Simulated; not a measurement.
Spin states of ReH5, started square pyramidal. Each multiplicity (1, 3) was relaxed separately, from its own PBE0/def2-TZVP with def2 ECPs geometry; that of the singlet:

```xyz
6

Re     0.3826     0.3597     0.2223
H     -0.2870    -0.2647     1.5735
H      1.5180    -0.5244    -0.5776
H     -0.4266     1.5463    -0.5826
H     -1.0665    -0.0544    -0.3195
H     -0.1204    -1.0624    -0.3161
```

Charge 0. Energies are electronic, without zero-point terms. Only these multiplicities were tried. The multiplicity alone is fixed; the spatial state is the one that the search reached.

Results with CCSD(T)/def2-TZVP with def2 ECPs (restricted for the singlet, unrestricted otherwise):

| state | ΔE (kcal/mol) | <S²> of the reference | point group | bonding | Hessian |
|---|---|---|---|---|---|
| singlet | 0.0 | 0.00 | Cs | same bonds, five-coordinate with largest angles of 121° and 120° | minimum |
| triplet | 1.5 | 2.11 | C4v | same bonds, five-coordinate with largest angles of 129° and 129° | not tested (no Hessian) |

- singlet: distances Re1–H2 1.649 Å, Re1–H3 1.658 Å, Re1–H4 1.658 Å, Re1–H5 1.613 Å, Re1–H6 1.613 Å; angles at Re1 51, 70, 70, 88, 88, 114, 114, 120, 120, 121°.
- triplet: distances Re1–H2 1.766 Å, Re1–H3 1.636 Å, Re1–H4 1.636 Å, Re1–H5 1.636 Å, Re1–H6 1.636 Å; angles at Re1 67, 67, 67, 67, 103, 103, 129, 129, 129, 129°.

Frozen orbitals beyond the core potentials: 0. Spin–orbit coupling is left out, which matters for heavy atoms.
singlet: The log notes that the restricted HF determinant, a minimum among restricted ones, is lowered by spin polarisation, as is common in HF with low-lying triplets, stretched bonds or diradicals.
triplet: <S²> of the reference determinant is 2.11 against 2.00 for a pure state.
